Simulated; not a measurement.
Charge is removed step by step from the 6s1/2 level of neutral polonium, starting from [Hg] 6p4. Method: Dirac Kohn-Sham, PBEsol, spin-unpolarised, spherical densities, finite nucleus; open shells fill j = l - 1/2 first; Fermi nuclear charge, rms radius 5.5628 fm; computed with a radial shooting solver on a logarithmic mesh with Libxc functionals.

| removed (e) | E - E(0) (eV) | eigenvalue (eV) | E minus straight line (eV) |
|---|---|---|---|
| 0 | 0.000 | -16.482 | 0.000 |
| 0.125 | 2.127 | -17.557 | -0.492 |
| 0.25 | 4.390 | -18.654 | -0.848 |
| 0.375 | 6.792 | -19.771 | -1.065 |
| 0.5 | 9.334 | -20.906 | -1.142 |
| 0.625 | 12.019 | -22.058 | -1.076 |
| 0.75 | 14.849 | -23.226 | -0.865 |
| 0.875 | 17.826 | -24.409 | -0.507 |
| 1 | 20.952 | -25.607 | 0.000 |

Removing the whole electron costs 20.952 eV by Delta-SCF, against 16.482 eV from minus the eigenvalue at the starting occupation. Slater's transition state (half an electron removed) gives 20.906 eV. Integrating minus the eigenvalue over the occupation (Janak's theorem) gives 20.952 eV. The mean slope of the eigenvalue, de/dn, is 9.13 eV per electron.

Timing: 9 timed runs behind this needed 0.22 s of wall time each, on one thread (processor not recorded).
